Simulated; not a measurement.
Reactions of `[NH2][GeH2][SnH3]`.

Program: an electronic-structure code. Geometries: PBE0-D4/def2-TZVP. ΔE: electronic, gas phase. CBS: MP2 limit from def2 TZ/QZ plus the TZ coupled-cluster correction, frozen cores. This one scheme is used for every species, atoms too. For atomizations the MP2-based limit and the directly extrapolated one differ by several kJ/mol either way, and by 10 to 25 for some Ge, Se and Sn compounds, so smaller differences from it don't rank the levels. Functionals use def2-TZVPP. No spin–orbit coupling; open shells (•) take unrestricted orbitals. Spin–orbit coupling would lower the free atoms: clearly for Ge; strongly for Sn. Elements past krypton have def2 core potentials. For Ge, Se, Sn outer-core shells are correlated without core-valence functions, so the limit isn't a true one: a few kJ/mol of doubt a bond, and 10 to 20 or more in all where bonds break to atoms. Scalar relativity is left out up to krypton. Each species was taken in one conformer, which may not be the lowest. Close contacts that the SMILES don't draw, and that count in the energies: Sn···O 2.65 Å in `CC(=O)[O][SnH3]`.

| reaction | ωB97X-V (kcal/mol) | PBE-D4 (kcal/mol) |
| --- | --- | --- |
| `[NH2][GeH2][SnH3]` → Ge• + 7 H• + N• + Sn• | 644.4 | 633.4 |
| `[NH2][GeH2][SnH3]` → `[GeH2]` + `[NH2][SnH3]` | 53.2 | 52.7 |
| `[NH2][GeH2][SnH3]` + `N[SiH](O)Cl` → `[NH2][GeH2][O][SiH](N)Cl` + `[SnH4]` | -7.0 | -2.8 |
| `[NH2][GeH2][SnH3]` + `CC(=O)O` → `CC(=O)[O][SnH3]` + `[NH2][GeH3]` | -1.4 | 1.6 |
| `[NH2][GeH2][SnH3]` + `O[SiH2][SiH3]` → `[SiH3][SiH2][O][SnH3]` + `[NH2][GeH3]` | 0.5 | 4.5 |
| `[NH2][GeH2][SnH3]` + `B[SeH]` → `B[Se][GeH2][NH2]` + `[SnH4]` | -5.6 | -5.4 |

(1) Give the CCSD(T)/CBS values in the same order. (Best estimate.)

Largest T1 diagnostic: 0.016, for `CC(=O)[O][SnH3]`.

## Answers

(1) The program gave: 642.7, 52.7, -4.4, -1.2, 1.1, -4.3 kcal/mol.

Wall times of runs on species here (3 to 13 atoms): PBE-D4/def2-TZVPP single point (13 runs), 0.6 to 6.5 s each on 2 to 4 threads, plus one NVIDIA H100 GPU for one of the runs; PBE0-D4/def2-TZVP vibrational analysis (11 runs), 3 s to 3.1 min each on 2 to 4 threads. They ran on various AMD EPYC and Arm Neoverse processors (where recorded). Some hosts and some GPUs were shared, so the times are rough. The program was a development build.
